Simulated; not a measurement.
Calculated with an electronic-structure code (gas phase, PBE0-D4/def2-TZVP geometries, no zero-point term in ΔE). CCSD(T)/CBS adds triple-zeta CCSD(T) − MP2 to the extrapolated MP2 energy (def2 sets, frozen cores). For As outer-core shells are correlated without core-valence functions, which leaves a few kJ/mol of doubt a bond. Scalar relativity is left out up to krypton. Each species was taken in one conformer, which may not be the lowest.

Consider the formal exchange of groups at the As–N bond: `C#CN[AsH][SiH3]` + `CC[SiH3]` → `[SiH3]C[AsH][SiH3]` + `C#CNC`.

```json
{"species": "`C#CN[AsH][SiH3]`", "CCSD(T)/CBS(def2) energy (Eh)": "-2658.41225"}
{"species": "`CC[SiH3]`", "CCSD(T)/CBS(def2) energy (Eh)": "-369.99568"}
{"species": "`[SiH3]C[AsH][SiH3]`", "CCSD(T)/CBS(def2) energy (Eh)": "-2856.62685"}
{"species": "`C#CNC`", "CCSD(T)/CBS(def2) energy (Eh)": "-171.77864"}
```

Problem. Work out ΔE.

Solution. ΔE = (-2856.62685) + (-171.77864) − (-2658.41225) − (-369.99568) = 0.00244 Eh = +0.07 eV.

Largest T1 diagnostic among the species: 0.013.

In def2-TZVPP, CCSD(T) changes the Hartree–Fock value by −0.04 eV (the triples alone add −0.00 eV) and MP2 changes it by −0.05 eV.

Wall-clock times of runs on species here (9 to 13 atoms): PBE0-D4/def2-TZVPP single point (4 runs), 2.1 to 6 s each; CCSD(T)/def2-TZVPP single point (4 runs), 27 s to 6.6 min each. They ran on 2 to 4 threads of AMD EPYC 7R43 or Arm Neoverse V1 (where recorded). Some hosts were shared, and the program was a development build.
